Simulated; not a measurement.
`[SiH3][SnH2][SH]` + `OCF` → `FCO[SiH3]` + `[SH][SnH3]` at 700 K and 1 bar (cleavage of the Si–Sn bond).

Calculated with an electronic-structure code (gas phase, PBE0-D4/def2-TZVP geometries, no zero-point term in ΔE). CCSD(T)/CBS is the MP2 limit (def2-TZVPP, def2-QZVPP) plus CCSD(T) − MP2 in def2-TZVPP, frozen cores. def2 core potentials past Kr. For Sn outer-core shells are correlated without core-valence functions, which leaves a few kJ/mol of doubt a bond. One conformer a species, not always the lowest.

| species | CCSD(T)/CBS energy (Eh) | H − E (kJ/mol) | S (J/(mol·K)) |
| --- | --- | --- | --- |
| `[SiH3][SnH2][SH]` | -904.49804 | 201.4 | 488.0 |
| `OCF` | -214.81254 | 157.9 | 312.7 |
| `FCO[SiH3]` | -505.12324 | 222.0 | 409.6 |
| `[SH][SnH3]` | -614.20548 | 127.7 | 376.2 |

H − E and S are ideal-gas, rigid-rotor, harmonic terms from PBE0-D4/def2-TZVP, for one conformer and one mirror image of each species. 1 Eh = 2625.50 kJ/mol, R = 8.31446 J/(mol·K).

Q: By hand: ΔE, ΔH, ΔS and ΔG.

A: ΔE = (-505.12324) + (-614.20548) − (-904.49804) − (-214.81254) = -0.01814 Eh = -47.6 kJ/mol. Δ(H − E) = 222.0 + 127.7 − 201.4 − 157.9 = -9.6, so ΔH = -57.2 kJ/mol. ΔS = 409.6 + 376.2 − 488.0 − 312.7 = -14.9 J/(mol·K). ΔG = -57.2 − 700 × (-14.9)/1000 = -46.8 kJ/mol.

Q: By hand: the equilibrium constant, and the temperature at which ΔG would vanish if ΔH and ΔS stayed fixed.

A: log₁₀ K = −ΔG/(RT ln 10) = 3.5. ΔG = 0 at ΔH/ΔS = 3839 K, far beyond where these terms or the molecules hold.

The number of gas molecules stays the same, so ΔS is small and ΔH decides. A doubt of 5 kJ/mol in ΔE shifts log₁₀ K by 0.4 here. Other conformers and mirror images would add mixing entropy, several J/(mol·K) or more a flexible species. Modes under 60 cm⁻¹, often nearly free rotors, make the harmonic entropy too high. These are equilibria of isolated gas molecules and say nothing of rates. Largest T1 diagnostic: 0.013 (customary marks: 0.02 for closed shells, 0.045 for open ones).

Wall times of runs on species here (6 to 9 atoms): PBE0-D4/def2-TZVPP single point (4 runs), 0.9 to 6 s each; MP2/def2-QZVPP single point (4 runs), 4.3 to 40 s each; PBE0-D4/def2-TZVP relaxation (4 runs), 5.5 to 45 s each; CCSD(T)/def2-TZVPP single point (4 runs), 7 s to 4.5 min each; PBE0-D4/def2-TZVP vibrational analysis (4 runs), 24 s to 5.4 min each. They ran on 2 threads of AMD EPYC or Arm Neoverse V1 (where recorded). Some hosts were shared with other jobs. The program was a development build.
